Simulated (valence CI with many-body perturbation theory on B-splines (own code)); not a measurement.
# E1 line list for Cn VIII

Computed by configuration interaction combined with many-body perturbation theory (CI+MBPT): five valence electrons over a frozen Dirac-Fock core [Rn] 5f14, radial functions for each j: 7 s, 7 p, 8 d, 6 f, 4 g, 1 h, with the one-electron correlation potential Σ1 (screened to all orders), the two-electron term Σ2, the three-electron term Σ3, Breit, model QED; selected single and double excitations, second order for the rest, scaled by the run's own slope (own B-spline code, finite nucleus).

No measured spectrum was set against this ion. As an estimate, terms of the open shell hold to 2 to 4 % of their energy, and close levels can change places; different configurations can be misplaced against each other by 1,000 to 8,000 cm⁻¹. Among the levels kept, up to 1600 cm⁻¹ of a level comes from second order outside the variational space, and about a tenth of that is noise between levels of different J, which matters for small intervals. The list stops below the first excitations out of the core. The start configuration was taken from a lighter ion of the sequence.

Lines 351 to 400 of 600 in falling wavelength, among levels below 297310 cm⁻¹, chosen from the strongest by gf and those to the six lowest levels. Wavelengths and rates use the calculated energies, so an error of 2000 cm⁻¹ moves a line at 49.19 nm by 0.98 % and its rate by three times that or more. Electric multipoles are in the length gauge, E1 and E2 with the static RPA response of the core. Weak lines are less certain than strong ones. Lines between different terms over intervals too small for the method are left out, as are lines whose strength nearly cancels. Where a level lies close to another of its J and parity, the split of strength between their lines is uncertain. The highest levels of a list are the least certain.

Levels are named by their leading jj configuration (3d3/2^4 stands for four electrons in 3d with j = 3/2), which in mixed levels can hold well under half, so a name can repeat and another be missing. Letters in brackets count levels of one name in rising energy.

| λ vac (nm) | Upper | Lower | A (s⁻¹) | S (a.u.) |
| --- | --- | --- | --- | --- |
| 49.19 | (6d3/2^2 6d5/2^2 7p1/2) J=7/2 [c] | (6d3/2^3 6d5/2^2) J=9/2 | 1.33e+09 | 6.27e-01 |
| 49.07 | (6d3/2^3 6d5/2 7p1/2) J=3/2 [b] | (6d3/2^4 6d5/2) J=5/2 | 3.46e+09 | 8.06e-01 |
| 48.98 | (6d3/2 6d5/2^3 7p1/2) J=11/2 [b] | (6d3/2^2 6d5/2^3) J=9/2 [b] | 1.34e+09 | 9.36e-01 |
| 48.92 | (6d3/2^2 6d5/2^2 7p1/2) J=5/2 [a] | (6d3/2^3 6d5/2^2) J=5/2 [a] | 3.19e+08 | 1.11e-01 |
| 48.92 | (6d3/2 6d5/2^3 7p1/2) J=9/2 [a] | (6d3/2^2 6d5/2^3) J=9/2 [a] | 1.76e+08 | 1.02e-01 |
| 48.85 | (6d3/2^3 7s 7p1/2) J=3/2 [a] | (6d3/2^3 6d5/2^2) J=3/2 [b] | 1.33e+09 | 3.07e-01 |
| 48.83 | (6d3/2^2 6d5/2 7s 7p1/2) J=5/2 | (6d3/2^3 6d5/2 7s) J=3/2 [a] | 1.73e+09 | 5.98e-01 |
| 48.83 | (6d3/2^2 6d5/2^2 7p1/2) J=9/2 [c] | (6d3/2^3 6d5/2^2) J=9/2 | 1.09e+09 | 6.27e-01 |
| 48.81 | (6d3/2 6d5/2^3 7p1/2) J=9/2 [a] | (6d3/2^2 6d5/2^3) J=11/2 | 1.79e+09 | 1.03e+00 |
| 48.80 | (6d3/2 6d5/2^3 7p1/2) J=5/2 [a] | (6d3/2^2 6d5/2^3) J=7/2 [a] | 1.95e+09 | 6.70e-01 |
| 48.66 | (6d3/2 6d5/2^3 7p1/2) J=7/2 [c] | (6d3/2^2 6d5/2^3) J=5/2 [c] | 2.34e+08 | 1.07e-01 |
| 48.60 | (6d3/2^2 6d5/2^2 7p1/2) J=3/2 [c] | (6d3/2^3 6d5/2^2) J=5/2 [b] | 2.97e+09 | 6.73e-01 |
| 48.54 | (6d3/2^2 6d5/2^2 7p1/2) J=9/2 [b] | (6d3/2^3 6d5/2^2) J=7/2 [a] | 1.16e+09 | 6.54e-01 |
| 48.53 | (6d3/2^2 6d5/2^2 7p1/2) J=3/2 [c] | (6d3/2^3 6d5/2^2) J=1/2 | 1.34e+09 | 3.02e-01 |
| 48.52 | (6d3/2^2 6d5/2^2 7p1/2) J=7/2 [a] | (6d3/2^3 6d5/2^2) J=5/2 [a] | 1.13e+09 | 5.11e-01 |
| 48.52 | (6d3/2 6d5/2^3 7p1/2) J=1/2 [a] | (6d3/2^2 6d5/2^3) J=1/2 [a] | 1.68e+09 | 1.89e-01 |
| 48.51 | (6d3/2^2 6d5/2^2 7p1/2) J=5/2 [c] | (6d3/2^3 6d5/2^2) J=3/2 [a] | 1.53e+09 | 5.19e-01 |
| 48.49 | (6d3/2 6d5/2^3 7p1/2) J=7/2 [c] | (6d3/2^2 6d5/2^3) J=9/2 [b] | 3.98e+08 | 1.79e-01 |
| 48.46 | (6d3/2 6d5/2^3 7p1/2) J=13/2 | (6d3/2^2 6d5/2^3) J=13/2 | 2.72e+09 | 2.14e+00 |
| 48.42 | (6d3/2^2 6d5/2^2 7p1/2) J=1/2 [b] | (6d3/2^3 6d5/2^2) J=3/2 [a] | 2.79e+09 | 3.12e-01 |
| 48.40 | (6d3/2^3 6d5/2 7p3/2) J=3/2 [b] | (6d3/2^3 6d5/2 7s) J=3/2 [a] | 5.58e+08 | 1.25e-01 |
| 48.39 | (6d3/2^2 6d5/2^2 7p1/2) J=5/2 [c] | (6d3/2^3 6d5/2^2) J=7/2 [a] | 8.86e+08 | 2.97e-01 |
| 48.33 | (6d3/2^2 6d5/2^2 7p1/2) J=11/2 [b] | (6d3/2^3 6d5/2^2) J=9/2 | 1.82e+09 | 1.21e+00 |
| 48.27 | (6d3/2 6d5/2^3 7p1/2) J=7/2 [c] | (6d3/2^2 6d5/2^3) J=7/2 [b] | 2.06e+09 | 9.16e-01 |
| 48.25 | (6d3/2^3 7s 7p1/2) J=1/2 | (6d3/2^4 7s) J=1/2 | 4.76e+09 | 5.28e-01 |
| 48.19 | (6d3/2^2 6d5/2^2 7p1/2) J=9/2 [c] | (6d3/2^3 6d5/2^2) J=11/2 | 1.21e+09 | 6.69e-01 |
| 48.18 | (6d3/2^2 6d5/2 7s 7p1/2) J=3/2 | (6d3/2^3 6d5/2 7s) J=3/2 [a] | 8.36e+08 | 1.85e-01 |
| 48.15 | (6d3/2 6d5/2^3 7p1/2) J=5/2 [c] | (6d3/2^2 6d5/2^3) J=7/2 [b] | 1.88e+09 | 6.22e-01 |
| 48.13 | (6d3/2^3 6d5/2 7p3/2) J=5/2 [c] | (6d3/2^3 6d5/2 7s) J=3/2 [a] | 7.07e+08 | 2.33e-01 |
| 48.13 | (6d3/2 6d5/2^3 7p1/2) J=9/2 [a] | (6d3/2^2 6d5/2^3) J=7/2 [a] | 1.47e+09 | 8.08e-01 |
| 48.05 | (6d3/2^2 6d5/2 7s 7p1/2) J=7/2 | (6d3/2^2 6d5/2^3) J=7/2 [c] | 3.11e+08 | 1.36e-01 |
| 48.03 | (6d3/2^2 6d5/2^2 7p1/2) J=7/2 [d] | (6d3/2^3 6d5/2^2) J=5/2 [b] | 1.32e+09 | 5.79e-01 |
| 47.92 | (6d3/2 6d5/2^3 7p1/2) J=11/2 [a] | (6d3/2^2 6d5/2^3) J=9/2 [a] | 1.56e+09 | 1.02e+00 |
| 47.88 | (6d3/2^2 6d5/2^2 7p1/2) J=7/2 [d] | (6d3/2^3 6d5/2^2) J=9/2 | 5.97e+08 | 2.59e-01 |
| 47.86 | (6d3/2^3 7s 7p1/2) J=3/2 [b] | (6d3/2^2 6d5/2^3) J=1/2 [a] | 1.72e+09 | 3.73e-01 |
| 47.84 | (6d3/2 6d5/2^3 7p1/2) J=7/2 [d] | (6d3/2^2 6d5/2^3) J=7/2 [c] | 1.32e+09 | 5.72e-01 |
| 47.82 | (6d3/2 6d5/2^3 7p1/2) J=11/2 [a] | (6d3/2^2 6d5/2^3) J=11/2 | 1.99e+09 | 1.29e+00 |
| 47.78 | (6d3/2 6d5/2^3 7p1/2) J=5/2 [b] | (6d3/2^2 6d5/2^3) J=5/2 [b] | 1.11e+09 | 3.57e-01 |
| 47.77 | (6d3/2^2 6d5/2^2 7p1/2) J=7/2 [c] | (6d3/2^3 6d5/2^2) J=7/2 [a] | 2.62e+08 | 1.13e-01 |
| 47.74 | (6d3/2^2 6d5/2^2 7p1/2) J=5/2 [d] | (6d3/2^3 6d5/2^2) J=5/2 [b] | 1.98e+09 | 6.39e-01 |
| 47.71 | (6d3/2^2 6d5/2^2 7p1/2) J=11/2 [b] | (6d3/2^3 6d5/2^2) J=11/2 | 6.05e+09 | 3.89e+00 |
| 47.64 | (6d3/2 6d5/2^3 7p1/2) J=3/2 [c] | (6d3/2^3 6d5/2 7s) J=3/2 [a] | 6.93e+08 | 1.48e-01 |
| 47.63 | (6d3/2^3 6d5/2 7p1/2) J=7/2 [b] | (6d3/2^4 6d5/2) J=5/2 | 4.90e+09 | 2.09e+00 |
| 47.63 | (6d3/2^3 6d5/2 7p3/2) J=5/2 [a] | (6d3/2^2 6d5/2^3) J=3/2 [a] | 3.52e+08 | 1.12e-01 |
| 47.61 | (6d3/2^2 6d5/2^2 7p1/2) J=5/2 [f] | (6d3/2^3 6d5/2^2) J=3/2 [b] | 1.31e+09 | 4.20e-01 |
| 47.51 | (6d3/2 6d5/2^3 7p1/2) J=11/2 [b] | (6d3/2^2 6d5/2^3) J=13/2 | 4.30e+09 | 2.73e+00 |
| 47.47 | (6d3/2 6d5/2^3 7p1/2) J=3/2 [a] | (6d3/2^4 7s) J=1/2 | 9.38e+08 | 1.98e-01 |
| 47.43 | (6d3/2^2 6d5/2^2 7p1/2) J=9/2 [c] | (6d3/2^3 6d5/2^2) J=7/2 [a] | 1.70e+09 | 8.98e-01 |
| 47.43 | (6d3/2^2 6d5/2 7s 7p1/2) J=3/2 | (6d3/2^2 6d5/2^3) J=3/2 [b] | 7.65e+08 | 1.61e-01 |
| 47.43 | (6d3/2 6d5/2^3 7p1/2) J=7/2 [b] | (6d3/2^2 6d5/2^3) J=7/2 [a] | 1.48e+09 | 6.23e-01 |

Cost: the run behind this took 16 min of wall time on one thread of Intel Xeon at 2.3 GHz. The host was shared with other jobs, which can slow a run.
